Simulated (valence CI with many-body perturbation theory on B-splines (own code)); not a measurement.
## Questions on Lr XXXII

Level of theory: configuration interaction combined with many-body perturbation theory (CI+MBPT): four valence electrons over a frozen Dirac-Fock core [Xe] 4f14, radial functions for each j: 7 s, 7 p, 8 d, 6 f, 4 g, 1 h, with the one-electron correlation potential Σ1 (screened to all orders), the two-electron term Σ2, the three-electron term Σ3, Breit, model QED; selected single and double excitations, second order for the rest, scaled by the run's own slope (own B-spline code, finite nucleus).

The last digits are not significant, and no measured levels were compared; by estimate large intervals hold to a few tenths of a per cent, small ones and those within an open d or f shell to about a per cent. Only levels of the ground parity were solved; by the run's estimate the other parity begins above the list, which can be wrong where configurations are misplaced.

Levels are named by their leading jj configuration (3d3/2^4 stands for four electrons in 3d with j = 3/2), which in mixed levels can hold well under half, so a name can repeat and another be missing.

Rates and lifetimes use the calculated energies. Strong lines usually hold to 10 to 20 %, long lifetimes can be off by a factor of two.

Problem. What is the ground level?

Solution. (5d3/2^4) J=0, composition 60 % 5d4 3P + 25 % 5d4 5D + 14 % 5d4 1S.

Problem. How well does LS coupling describe the low levels?

Solution. Among the lowest 20 levels the leading LS term, summed over configurations, holds 48 % on average. For single configurations the figures are 48 % in LS and 98 % in jj coupling. Terms mix most in the J = 4 level at 195100 cm⁻¹, where the leading one holds 28 %.

Problem. Name the longest-lived excited levels whose lifetime is computed, and their main decay.

Solution. (5d3/2^3 5d5/2) J=3 at 206930 cm⁻¹ lives 61.8 ms, mostly by M1 to (5d3/2^3 5d5/2) J=4. The lifetime of (5d3/2^3 5d5/2) J=4 is too uncertain to give, and may be longer.

Problem. What is the ionisation energy?

Solution. 985.71 eV; NIST lists 985 ± 4 eV (theoretical).

The calculation behind this took 77 s of wall time on one thread of Arm Neoverse V1. The host was shared, so the time is rough.
